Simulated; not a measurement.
Computed with an electronic-structure code on PBE0-D4/def2-TZVP structures; ΔE is electronic, products minus reactants. CBS: MP2 limit from def2 TZ/QZ plus the TZ coupled-cluster correction, frozen cores. Double bonds are as drawn, so ΔE can hold a change between cis and trans. Each species was taken in one conformer, which may not be the lowest.

Reaction (redistribution): `CB/C=C/O` + `FBBF` → `CBBF` + `O/C=C/BF`

`CB/C=C/O`:

```xyz
12

C    -1.328    0.230   -1.179
B    -1.131   -0.327    0.274
C     0.191   -0.385    1.031
C     1.334    0.055    0.486
O     2.511    0.016    1.128
H    -1.775   -0.550   -1.807
H    -2.073    1.034   -1.160
H    -0.441    0.607   -1.693
H    -2.115   -0.740    0.830
H     0.258   -0.784    2.040
H     1.363    0.470   -0.520
H     3.206    0.375    0.570
```

`FBBF`:

Z-matrix (Å, degrees):
```
B
B 1 1.713
F 1 1.326 2 120.4
H 1 1.205 2 123.7 3 177.8
F 2 1.326 1 120.4 3 94.9
H 2 1.205 1 123.7 3 -87.3
```

`CBBF`:

Z-matrix (Å, degrees):
```
C
B 1 1.557
H 1 1.104 2 103.1
H 1 1.091 2 116.5 3 116.2
H 1 1.092 2 114.3 3 -113.6
B 2 1.683 1 124.7 3 -99.1
H 2 1.205 1 117.2 3 80.5
F 6 1.331 2 122.4 1 87.4
H 6 1.210 2 122.4 1 -93.1
```

`O/C=C/BF`:

Cartesian coordinates in Å:
```
O -0.846 1.792 0.914
C -0.543 0.805 0.070
C 0.294 -0.224 0.283
B 0.491 -1.238 -0.828
F 1.311 -2.275 -0.665
H -0.365 1.667 1.741
H -1.073 0.923 -0.871
H 0.805 -0.302 1.242
H -0.074 -1.148 -1.885
```

| level | ΔE (kJ/mol) |
| --- | --- |
| MP2/def2-QZVPP | -23.7 |
| MP2/CBS(def2) | -23.8 |

What does CCSD(T)/CBS give? (An estimate is asked.)

The calculation gave: -24.0 kJ/mol. The listed levels differ from it by 0.3, 0.2 kJ/mol.

What do rigid-rotor, harmonic-oscillator terms from PBE0-D4/def2-TZVP frequencies (298.15 K, 1 bar) make of the CCSD(T)/CBS value? (An estimate is asked.)

Computed: ΔZPE = -0.5 kJ/mol, ΔH = -24.8 kJ/mol, ΔS = 2 J/(mol·K), ΔG = -25.5 kJ/mol.

Largest T1 diagnostic among the species: 0.014.

In def2-TZVPP, CCSD(T) changes the Hartree–Fock value by +5.6 kJ/mol (the triples alone add +1.1 kJ/mol) and MP2 changes it by +5.8 kJ/mol. Leaving LDA and LC-ωPBE aside and taking each functional with its dispersion term where it has one, the values, not all of them listed here, spread over 7.3 kJ/mol, from B97M-V to BLYP-D4.

CCSD(T)/CBS has its own doubt, a few kJ/mol and more with outer-core shells, so smaller differences from it don't rank the levels.

Wall-clock times of runs on species here (6 to 12 atoms): BLYP-D4/def2-TZVPP single point (4 runs), 1.1 to 1.9 s each; LC-wPBE/def2-TZVPP single point (4 runs), 1.2 to 2.3 s each; B97M-V/def2-TZVPP single point (4 runs), 3.1 to 8.5 s each; MP2/def2-QZVPP single point (4 runs), 7 to 17 s each; CCSD(T)/def2-TZVPP single point (4 runs), 8.5 to 97 s each; PBE0-D4/def2-TZVP vibrational analysis (4 runs), 20 s to 1.8 min each. They ran on 2 to 4 threads of Arm Neoverse V2 or Intel Xeon 6975P-C. The hosts were shared with other jobs. The program was a development build.
